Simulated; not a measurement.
Values are calculated unless marked as measured or tabulated.
At+, configuration [Hg] 6p4 (the NIST ground configuration). Level of theory: scalar-relativistic Kohn-Sham, exchange-only r2SCAN, spin-unpolarised, spherical densities, finite nucleus; meta-GGA in the generalised Kohn-Sham scheme; Fermi nuclear charge, rms radius 5.5391 fm (a radial shooting solver on a logarithmic mesh with Libxc functionals).

X-ray form factor f0, the Fourier transform of the density (f0(0) = 84):

sin(theta)/lambda (1/angstrom)  f0 (electrons)
0.05                                    82.850
0.1                                     79.819
0.15                                    75.803
0.2                                     71.575
0.25                                    67.523
0.3                                     63.750
0.4                                     56.959
0.5                                     51.039
0.6                                     45.949
0.8                                     37.927
1                                       31.823
1.25                                    25.773
1.5                                     21.193
2                                       15.834

Run time: the run behind this took 0.17 s of wall time on one thread (processor not recorded).
